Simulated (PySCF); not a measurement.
## Electron correlation in At (astatine, neutral)

[Xe] 4f14 5d10 6s2 6p4 7s1, high-spin 4P determinant (an excited configuration). All numbers are calculated (PySCF 2.14, a scalar-relativistic core potential, in aug-cc-pwCVTZ-PP with ECP60MDF (8s7p6d4f1g, 96 functions)). Frozen: 5s2 5p6 5d10; 7 electrons correlated.

```json
{"level": "CCSD", "correlation energy (mhartree)": "-109.86"}
{"level": "(T)", "correlation energy (mhartree)": "-3.87"}
{"level": "CCSD(T)", "correlation energy (mhartree)": "-113.73"}
```

Diagnostics: T1 = 0.012, D1 = 0.0398, largest double amplitude 0.044.

Q: Is a single reference adequate?

A: Yes, within this model without spin-orbit coupling: T1 lies below 0.03 and no double amplitude reaches 0.07.

Spin-orbit coupling is strong in this species, so the high-spin LS determinant is a model state.
